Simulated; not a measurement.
Problem. All-electron calculation, Dirac Kohn-Sham, PBE, spin-unpolarised, spherical densities, point nucleus; open shells fill j = l - 1/2 first. Program: a radial shooting solver on a logarithmic mesh with Libxc functionals. Each species is in its NIST ground configuration. Rank Rn2+, Ar2+, Xe2+, Kr2+, Ne2+ by radius at which the density is 0.001 e/bohr^3 (bohr), largest first.

Solution. Rn2+ 3.99, Xe2+ 3.86, Kr2+ 3.48, Ar2+ 3.19, Ne2+ 2.38.

Run times: 10 timed runs behind this took 0.06 to 0.26 s of wall time each (median 0.14 s), on one thread (processor not recorded).
